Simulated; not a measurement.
Reaction (redistribution): `C[N](C)[Al]([OH])[OH]` + `[NH]=[V]([NH2])([NH2])[NH2]` → `[NH2][Al]([OH])[OH]` + `C[N](C)[V](=[NH])([NH2])[NH2]`

Gas-phase electronic energies from the program, PBE0-D4/def2-TZVP geometries. CCSD(T)/CBS is the MP2 limit (def2-TZVPP, def2-QZVPP) plus CCSD(T) − MP2 in def2-TZVPP, frozen cores. Functionals use def2-TZVPP. B3LYP here is the variant with VWN-RPA as its local correlation; programs differ in this. For V outer-core shells are correlated without core-valence functions, which leaves a few kJ/mol of doubt a bond. Scalar relativity is left out up to krypton. One conformer a species, not always the lowest.

```csv
level,ΔE (kcal/mol)
BLYP-D4,-6.2
BHLYP-D4,-5.1
PBE,-5.6
revPBE,-5.3
r2SCAN,-6.5
B3LYP,-5.0
CCSD/def2-SVP,-7.4
SCS-MP2/def2-QZVPP,-9.0
```

Q: What does CCSD(T)/CBS give? (An estimate is asked.)

A: the program gave: -7.9 kcal/mol. The listed levels differ from it by 1.7, 2.8, 2.3, 2.6, 1.4, 2.9, 0.5, -1.1 kcal/mol.

Largest T1 diagnostic among the species: 0.032, so the coupled-cluster value is less sure than usual.

From BLYP to BHLYP (50 % exact exchange), in def2-TZVPP and without D4, ΔE moves by +0.8 kcal/mol. The D4 term adds −0.8 kcal/mol with B3LYP and −0.6 kcal/mol with PBE0; it sums over pairs of atoms, weighted by their polarisabilities, and B3LYP, whose exchange is more repulsive, gets the larger term.

CCSD(T)/CBS has its own doubt, a few kJ/mol and more with outer-core shells, so smaller differences from it don't rank the levels.

Wall times of runs on species here (8 to 18 atoms): BLYP-D4/def2-TZVPP single point (4 runs), 1.6 to 7 s each on 2 to 4 threads, plus one NVIDIA H100 GPU for one of the runs; PBE0-D4/def2-TZVP vibrational analysis (3 runs), 99 s to 3.1 min each on 2 to 4 threads, plus one NVIDIA H100 GPU for one of the runs. They ran on AMD EPYC 7R13 or Intel Xeon 6975P-C (where recorded). Some hosts and some GPUs were shared, and the program was a development build.
